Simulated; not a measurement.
Results of a calculation; reference values are marked as such.
Species: Th12+. Configuration: [Xe] 4f14 5d10.

Code: a radial shooting solver on a logarithmic mesh with Libxc functionals. Model: scalar-relativistic Kohn-Sham, PBE, spin-unpolarised, spherical densities, point nucleus.

Energy parts (hartree):
| part | energy |
|---|---|
| total | -26411.7310 |
| kinetic | 30828.2975 |
| electron-nucleus | -66152.1213 |
| Hartree | 9359.8747 |
| exchange-correlation | -447.7820 |

Orbitals (lengths in bohr, moments of r in powers of bohr):
| orbital | occ. | eigenvalue (hartree) | <r^4> | <r> |
|---|---|---|---|---|
| 1s | 2 | -4051.196 | 2.192e-07 | 0.01408 |
| 2s | 2 | -756.3794 | 0.00003037 | 0.05918 |
| 2p | 6 | -633.6670 | 0.00002714 | 0.05487 |
| 3s | 2 | -194.2869 | 0.001074 | 0.1527 |
| 3p | 6 | -160.0415 | 0.001264 | 0.1565 |
| 3d | 10 | -129.4202 | 0.0009737 | 0.1422 |
| 4s | 2 | -53.52380 | 0.02197 | 0.3315 |
| 4p | 6 | -42.32626 | 0.03027 | 0.3562 |
| 4d | 10 | -30.74452 | 0.03837 | 0.3702 |
| 4f | 14 | -18.34844 | 0.04608 | 0.3693 |
| 5s | 2 | -16.52876 | 0.4011 | 0.6931 |
| 5p | 6 | -13.07845 | 0.6399 | 0.7756 |
| 5d | 10 | -9.32351 | 1.194 | 0.8963 |

The highest occupied level is 5d at -253.71 eV. Summed over all electrons, <r^2> = 19.59 bohr^2, which gives a Langevin (diamagnetic) susceptibility term of -15.5 x 10^-6 cm^3/mol.

The run behind this took 0.17 s of wall time on one thread (processor not recorded).
